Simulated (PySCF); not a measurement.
**Computed vibrations of [Ra(H2O)4]2+**

[Ra(H2O)4]2+ (singlet). PySCF 2.14.0, RKS PBE0, Ra CRENBL with ECP78, O def2-SVP, H def2-SVP; non-relativistic Hamiltonian with scalar-relativistic core potentials where named; density fitting; no spin-orbit coupling. Central differences of gradients.

```xyz
13

Ra    0.0000    0.0000    0.0000
O     1.5880    1.5899    1.5899
H     1.9487    1.3932    2.4685
H     1.9487    2.4685    1.3932
O    -1.5880   -1.5899    1.5899
H    -1.9487   -1.3932    2.4685
H    -1.9487   -2.4685    1.3932
O     1.5880   -1.5899   -1.5899
H     1.9487   -2.4685   -1.3932
H     1.9487   -1.3932   -2.4685
O    -1.5880    1.5899   -1.5899
H    -1.9487    2.4685   -1.3932
H    -1.9487    1.3932   -2.4685
```

Run from Python with OMP_NUM_THREADS=4. Where DIIS fails, smearing, a level shift and second-order steps follow.
It took 44 s on 4 threads of Arm Neoverse V1 (shared host).

Problem. What are the harmonic wavenumbers and infrared intensities?

Solution. Modes are labelled in D2d; negative numbers are unstable modes, those under 60 cm⁻¹ near the noise; a finer grid moves soft modes by up to 10 cm⁻¹.
```
cm⁻¹  km/mol  symmetry
 -98       –        a2
 -44       –         e
 -44       –         e
 -32       –        b2
 -23       –        b1
 -14       –        a1
  46     3.7         e
  46     3.7         e
  59     0.0        b1
 244     5.0         e
 244     5.0         e
 246     0.0        a1
 246     4.1        b2
 430     0.0        a2
 447    35.3         e
 447    35.3         e
 456     0.0        b1
 483   348.5         e
 483   348.5         e
 490     0.0        a1
 496   805.4        b2
1676   132.8        b2
1676   116.7         e
1676   116.7         e
1679     0.0        a1
3803   205.8         e
3803   205.8         e
3803   227.6        b2
3807     0.0        a1
3867     0.0        a2
3868     0.0        b1
3868   393.5         e
3868   393.5         e
```

Problem. Is this a minimum?

Solution. No: 4 unstable (and 2 more above −25 cm⁻¹, within the noise); the lowest moves the atoms so:
```
Ra   0.00  0.00  0.00
O    0.00  0.01 -0.01
H    0.29 -0.13 -0.15
H   -0.29  0.15  0.13
O    0.00  0.01  0.01
H    0.29 -0.13  0.15
H   -0.29  0.15 -0.13
O    0.00 -0.01  0.01
H   -0.29 -0.15 -0.13
H    0.29  0.13  0.15
O    0.00 -0.01 -0.01
H   -0.29 -0.15  0.13
H    0.29  0.13 -0.15
```
